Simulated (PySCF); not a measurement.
Compound: C₄H₈N₂OSi.
Bonds: C1–N2, N2–C3, C3–O4 (double), N2–Si5, Si5–C6, C6–C7, C7–N8 (triple). Hydrogens: H9, H10, H11 on C1; H12 on C3; H13, H14 on Si5; H15, H16 on C6.

Level of theory: B3LYP/def2-SV(P) geometry optimisation, gas phase (PySCF 2.14.0).

(1) Give the optimised bond lengths and angles.

## Answers

(1) 
```
                 bond  length (Å)   order
                C1–N2       1.462  single
                N2–C3       1.369  single
                C3=O4       1.217  double
               N2–Si5       1.791  single
               Si5–C6       1.910  single
                C6–C7       1.456  single
                C7≡N8       1.160  triple
C1–H9, C1–H10, C1–H11       1.104  single
               C3–H12       1.118  single
     Si5–H13, Si5–H14       1.490  single
       C6–H15, C6–H16       1.105  single
```

Bonds in one row agree within 0.01 Å and their mean is given. Orders are formal, as drawn. A selection of angles:
```
    angle  degrees
 C1–N2–C3    121.1
C1–N2–Si5    123.5
C3–N2–Si5    115.4
 N2–C3–O4    123.2
N2–Si5–C6    110.7
Si5–C6–C7    111.7
 C6–C7–N8    177.6
```

Dihedral angles: C1–N2–C3–O4 180° (antiperiplanar); C1–N2–Si5–C6 120° (anticlinal); N2–Si5–C6–C7 -173° (antiperiplanar). The mirror-image conformer, all signs reversed, is as good.

N2 (amide nitrogen) is planar (angles 123.5°, 121.1° and 115.4°, sum 360.0°, 0.02 Å off the plane of its three neighbours). Of the pairs four or more bonds apart, H11···H12 is among the closest relative to their van der Waals radii: 2.18 Å, 91 % of the sum of Bondi's values. Si5 (SiH2 silicon) is distorted tetrahedral (angles from 104.2° to 111.2°). The 3 C–N bonds span 1.160 Å (C7≡N8, drawn triple) to 1.462 Å (C1–N2, drawn single), a spread of 0.302 Å.

Point group: C1 (no symmetry element, even within 0.4 Å). Stationary, but not proved a minimum. One conformer, not necessarily the lowest.

The B3LYP/def2-SV(P) geometry optimisation behind this (16 atoms in its input) needed 76 s of wall time on one thread of Arm Neoverse V1, with a peak memory of 0.6 GiB. The host was shared with other jobs, which can slow a run.
